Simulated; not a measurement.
Basis-set extrapolation for C$_{8}$H$_{18}$O, SMILES `CC(C)COC(C)(C)C` (PBE0-D4/def2-TZVP geometry, frozen core). Multiplicity 1, RHF reference.

|  | def2-TZVPP | def2-QZVPP |
| --- | --- | --- |
| HF | -388.434941 | -388.453092 |
| MP2 correlation | -1.650731 | -1.756950 |
| CCSD(T) correlation | -1.808189 | not run |

Energies in hartree. Use E(X) = E(∞) + A·exp(−7.88·√X) for Hartree–Fock and E(X) = E(∞) + B·X^(−2.97) for correlation, with X = 3 and 4, and add CCSD(T) minus MP2 of the smaller set to the MP2 limit.

Q: What is the CCSD(T) energy at the basis-set limit?

A: HF limit: -388.453092 + (-0.018151) × 0.13774 = -388.45559. MP2 limit: -1.756950 + (-0.106219) × 0.74074 = -1.83563. Higher-order term: -1.808189 − (-1.650731) = -0.15746. Total: -390.44868 hartree, 539.7 kJ/mol below CCSD(T)/def2-TZVPP.

Wall-clock times of runs on this molecule (27 atoms): PBE0-D4/def2-QZVPP single point, 3.5 s; CCSD(T)/def2-TZVPP single point, 57 s. They ran on one NVIDIA H100 GPU, with 4 threads of AMD EPYC 7R13. The hosts and some GPUs were shared, and the program was a development build.
